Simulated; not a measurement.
All-electron atom: Ti IV in [Ar] 4f1 (not the ground configuration). Method: scalar-relativistic Kohn-Sham, r2SCAN, spin-polarised, spherical densities, finite nucleus; open shells are filled with parallel spins first; meta-GGA in the generalised Kohn-Sham scheme; Fermi nuclear charge, rms radius 3.5921 fm; computed with a radial shooting solver on a logarithmic mesh with Libxc functionals.

Unscreened Slater integrals over Kohn-Sham orbitals (hartree). They are taken over the spin-up orbitals.

F0(4f,4f): 0.20560
F2(4f,4f): 0.11319
F4(4f,4f): 0.075171
F6(4f,4f): 0.055471
F0(4f,3p): 0.25854
F2(4f,3p): 0.032061
G2(4f,3p): 0.0074070
G4(4f,3p): 0.0047862
F0(4f,3s): 0.25870
G3(4f,3s): 0.0044531
F0(4f,2p): 0.25912
F2(4f,2p): 0.0029948
G2(4f,2p): 4.3477e-05
G4(4f,2p): 2.7748e-05
F0(3p,3p): 0.87654
F2(3p,3p): 0.44477
F0(3p,3s): 0.89822
G1(3p,3s): 0.60060
F0(3p,2p): 1.1838
F2(3p,2p): 0.23382
G0(3p,2p): 0.092457
G2(3p,2p): 0.095771
F0(3s,3s): 0.92206
F0(3s,2p): 1.2207
G1(3s,2p): 0.10035
F0(2p,2p): 3.1588
F2(2p,2p): 1.4820

Derived for the open shells (J is the average intra-shell exchange parameter used in DFT+U). 4f: F4/F2 = 0.664, F6/F2 = 0.490, J = (286 F2 + 195 F4 + 250 F6)/6435 = 0.009464 hartree.

Time and hardware: the run behind this needed 0.2 s of wall time on one thread (processor not recorded).
